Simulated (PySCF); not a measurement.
Species: CH7BClNSi.
Atom-mapped SMILES: `[NH2:1][B:2]([Cl:3])[CH2:4][SiH3:5]` (hydrogens: H6, H7 on N1; H8, H9 on C4; H10, H11, H12 on Si5)

Cartesian coordinates in Å at the PBE0-D3(BJ)/def2-SVP level; atoms count from 1:
```xyz
12
CH7BClNSi angstrom
N     -2.002    0.219    0.687
B     -1.004   -0.580    0.134
Cl    -1.463   -1.630   -1.239
C      0.486   -0.563    0.616
Si     1.568    0.485   -0.521
H     -1.833    0.848    1.460
H     -2.952    0.225    0.339
H      0.907   -1.582    0.606
H      0.583   -0.162    1.639
H      1.571   -0.067   -1.908
H      1.052    1.889   -0.569
H      2.977    0.525   -0.019
```

Method used: PBE0-D3(BJ)/def2-SVP geometry optimisation, gas phase (PySCF).

Masses are those of the commonest isotopes; rigid-rotor values at the optimised geometry. The values belong to one conformer with, in the numbering `[NH2:1][B:2]([Cl:3])[CH2:4][SiH3:5]`, N1–B2–C4–Si5 -100°.

(1) Give the principal moments of inertia and the rotational constants in cm⁻¹.

(2) What kind of rotor is it?

(3) Is it planar, by Δ = Ic − Ia − Ib?

(4) List the rotational levels J(Ka,Kc) to J = 2 (K).

(5) Predict some low-J microwave lines.

(6) Estimate the classical rotational partition function at 25 K, 50 K and 500 K.

Results:

(1) Ia = 116.87, Ib = 289.41, Ic = 362.23 u·Å²; 505379 MHz·u·Å²/I gives 4324, 1746 and 1395 MHz, that is A = 0.14424, B = 0.05825, C = 0.04654 cm⁻¹.

(2) An asymmetric top: κ = (2 × 1746 − 4324 − 1395)/(4324 − 1395) = -0.76.

(3) Not planar: Δ = Ic − Ia − Ib = -44.06 u·Å². For a rigid frame Δ = −2 Σ m c², so Σ m c² = 22.03 u·Å² lies off the ab plane: 8.36 from hydrogen and 13.67 from heavier atoms. The atom farthest from that plane is 1.76 Å away.

(4) Above 0(0,0), as E/k:
J = 1: 1(0,1) 0.151, 1(1,1) 0.274, 1(1,0) 0.291
J = 2: 2(0,2) 0.451, 2(1,2) 0.559, 2(1,1) 0.610, 2(2,1) 0.981, 2(2,0) 0.982
Those of J = 1 are B + C, A + C and A + B.

(5) The dipole components are |μa| = 0.06 D, |μb| = 2.75 D, |μc| = 0.09 D. The squared components, which scale the intensities, stand as 0.00 : 1.00 : 0.00 (a : b : c). Some lines, for components of 0.1 D or more:

```csv
type,branch,"J(Ka,Kc)",MHz,lower level (cm⁻¹)
b,R,"3(1,2) ← 2(2,1)",2195,0.682
b,R,"5(2,3) ← 4(3,2)",2834,1.877
b,Q,"1(1,0) ← 1(0,1)",2929,0.105
b,Q,"2(1,1) ← 2(0,2)",3313,0.313
b,R,"1(1,1) ← 0(0,0)",5719,0.000
b,Q,"4(2,2) ← 4(1,3)",7057,1.195
b,Q,"2(2,0) ← 2(1,1)",7767,0.424
b,R,"2(1,2) ← 1(0,1)",8510,0.105
b,Q,"3(2,2) ← 3(1,3)",9333,0.685
b,R,"4(0,4) ← 3(1,3)",10402,0.685
b,Q,"5(3,2) ← 5(2,3)",13024,1.972
b,R,"4(1,4) ← 3(0,3)",13648,0.623
b,Q,"4(3,2) ← 4(2,3)",13874,1.414
b,R,"3(2,2) ← 2(1,1)",17158,0.424
b,Q,"5(4,1) ← 5(3,2)",19143,2.406
b,Q,"5(4,2) ← 5(3,3)",19197,2.404
b,Q,"4(4,1) ← 4(3,2)",19219,1.877
b,R,"4(2,3) ← 3(1,2)",19769,0.755
b,R,"3(3,0) ← 2(2,1)",23213,0.682
b,Q,"5(5,0) ← 5(4,1)",24711,3.045
b,Q,"5(5,1) ← 5(4,2)",24712,3.045
b,R,"4(3,2) ← 3(2,1)",26249,1.002
b,R,"4(3,1) ← 3(2,2)",26428,0.996
b,R,"4(4,1) ← 3(3,0)",31844,1.456
b,R,"5(4,2) ← 4(3,1)",34986,1.878
b,R,"5(4,1) ← 4(3,2)",35001,1.877
```

(6) Point group C1, symmetry number σ = 1; q = (√π/σ)·√((kT/h)³/(ABC)), k/h = 20836.6 MHz/K: 6490 at 25 K, 18400 at 50 K, 581000 at 500 K.

Whether it is a minimum is left open (no frequencies). These are rigid-rotor constants of the computed structure; measured ground-state constants (B0) also hold zero-point vibration. A rigid rotor knows nothing of internal rotation, which can split or shift real lines. Quadrupole hyperfine structure (11B, 14N, 35Cl) is left out.

The run took 38 s of wall time on one thread, Arm Neoverse V1 (aarch64), no GPU, shared host, and the process peaked at 0.47 GiB of memory. This is the geometry optimisation.
